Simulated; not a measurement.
Results of a calculation; reference values are marked as such.
Species: Bk II. Configuration: [Hg] 5f9 6p5 7s2 (not the ground configuration).

Level of theory: Dirac Kohn-Sham, PBE, spin-unpolarised, spherical densities, point nucleus; open shells fill j = l - 1/2 first (a radial shooting solver on a logarithmic mesh with Libxc functionals).

Energy parts (hartree):
total: -32228.2934
kinetic: 40874.7908
electron-nucleus: -84465.4982
Hartree: 11891.3228
exchange-correlation: -528.9087

Orbitals (lengths in bohr, moments of r in powers of bohr; r(max) is where P^2 peaks):
| orbital | occ. | eigenvalue (hartree) | <1/r> | <r^2> | <r> | r(max) |
|---|---|---|---|---|---|---|
| 1s1/2 | 2 | -4851.641 | 136.2 | 0.0002239 | 0.01257 | 0.007332 |
| 2s1/2 | 2 | -924.9577 | 34.81 | 0.003270 | 0.05193 | 0.04463 |
| 2p1/2 | 2 | -892.9672 | 34.64 | 0.002228 | 0.04175 | 0.03137 |
| 2p3/2 | 4 | -709.1244 | 24.24 | 0.003388 | 0.05270 | 0.04098 |
| 3s1/2 | 2 | -237.6072 | 12.56 | 0.02122 | 0.1356 | 0.1264 |
| 3p1/2 | 2 | -223.1478 | 12.44 | 0.01897 | 0.1270 | 0.1167 |
| 3p3/2 | 4 | -180.1922 | 9.677 | 0.02503 | 0.1467 | 0.1356 |
| 3d3/2 | 4 | -157.9547 | 9.581 | 0.01865 | 0.1261 | 0.1039 |
| 3d5/2 | 6 | -149.5275 | 9.058 | 0.02024 | 0.1317 | 0.1088 |
| 4s1/2 | 2 | -62.61301 | 5.385 | 0.09730 | 0.2933 | 0.2806 |
| 4p1/2 | 2 | -56.01287 | 5.264 | 0.09648 | 0.2909 | 0.2762 |
| 4p3/2 | 4 | -44.51674 | 4.319 | 0.1228 | 0.3288 | 0.3123 |
| 4d3/2 | 4 | -34.21797 | 4.144 | 0.1205 | 0.3234 | 0.2993 |
| 4d5/2 | 6 | -32.14785 | 3.960 | 0.1286 | 0.3344 | 0.3094 |
| 4f5/2 | 6 | -18.58299 | 3.712 | 0.1186 | 0.3190 | 0.2599 |
| 4f7/2 | 8 | -18.01984 | 3.643 | 0.1224 | 0.3243 | 0.2643 |
| 5s1/2 | 2 | -14.45906 | 2.425 | 0.4048 | 0.6015 | 0.5750 |
| 5p1/2 | 2 | -11.80147 | 2.309 | 0.4349 | 0.6221 | 0.5888 |
| 5p3/2 | 4 | -8.91449 | 1.950 | 0.5543 | 0.7026 | 0.6618 |
| 5d3/2 | 4 | -5.06090 | 1.729 | 0.6821 | 0.7749 | 0.7055 |
| 5d5/2 | 6 | -4.63252 | 1.657 | 0.7323 | 0.8028 | 0.7288 |
| 6s1/2 | 2 | -2.36221 | 1.013 | 1.965 | 1.326 | 1.213 |
| 6p1/2 | 2 | -1.58149 | 0.8971 | 2.458 | 1.478 | 1.318 |
| 6p3/2 | 3 | -1.12347 | 0.7438 | 3.390 | 1.734 | 1.524 |
| 5f5/2 | 6 | -0.52270 | 1.125 | 1.756 | 1.193 | 0.8901 |
| 5f7/2 | 3 | -0.46813 | 1.090 | 1.893 | 1.235 | 0.9088 |
| 7s1/2 | 2 | -0.38943 | 0.3638 | 13.34 | 3.453 | 3.055 |
| 6d3/2 | 0 | -0.32693 | 0.4760 | 8.423 | 2.684 | 2.099 |
| 6d5/2 | 0 | -0.30012 | 0.4479 | 9.438 | 2.841 | 2.220 |
| 7p1/2 | 0 | -0.25063 | 0.2950 | 20.01 | 4.221 | 3.681 |
| 7p3/2 | 0 | -0.20490 | 0.2555 | 26.40 | 4.854 | 4.267 |

The highest occupied level is 7s1/2 at -10.597 eV. The density falls to 0.001 e/bohr^3 at r = 4.79 bohr. Summed over all electrons, <r^2> = 77.16 bohr^2, which gives a Langevin (diamagnetic) susceptibility term of -61.1 x 10^-6 cm^3/mol.

Cost: the run behind this took 0.35 s of wall time on one thread (processor not recorded).
